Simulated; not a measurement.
## Worked example: C2H8GaN + InH2(NH2) → C2H9GaN2 + InH3

Species: C2H8GaN `C[CH2][GaH][NH2]`, singlet; InH2(NH2), singlet; C2H9GaN2 `C[CH2][Ga]([NH2])[NH2]`, singlet; InH3 `[InH3]`, singlet. The partners trade H for NH2: Ga–H and In–NH2 bonds give way to Ga–NH2 and In–H.

Shapes, held fixed at every level: PBE0-D4/def2-TZVP. Flexible molecules stand in one conformer, not always the lowest. Programs: an electronic-structure code. The zero-point and thermal change to 298 K, harmonic and unscaled (PBE0-D4/def2-TZVP), is -2.1 kJ/mol.

At MP2/def2-TZVPP; 1 Eh = 2625.50 kJ/mol:

| species | energy (Eh) |
| --- | --- |
| C2H8GaN | -2058.969554 |
| InH2(NH2) | -246.513946 |
| C2H9GaN2 | -2114.269597 |
| InH3 | -191.218271 |

**Question.** Work out ΔH(298 K) of the reaction at this level.

**Answer.** 
1. Products less reactants: (-2114.269597) + (-191.218271) − [(-2058.969554) + (-246.513946)] = -0.004368 Eh = -11.5 kJ/mol.
2. With the thermal change: -11.5 + (-2.1) = -13.6 kJ/mol.

Other levels give -19.1 (BHLYP-D4/def2-TZVPP) to -11.3 kJ/mol (B2PLYP/def2-TZVPP). No measured value is set beside it here. For atoms past krypton def2 sets carry core potentials with scalar relativity. Relativity is left out for Ga. Outer-core shells of Ga, In are correlated, in sets that cover them unevenly.

Cost: 32 timed runs behind this (inputs of 4 to 14 atoms) took 1.2 s to 4.9 min of wall time each (median 4.9 s), on 2 to 4 threads of Arm Neoverse V1 or Arm Neoverse V2 (where recorded). Some hosts were shared, so the times are rough. The program was a development build.
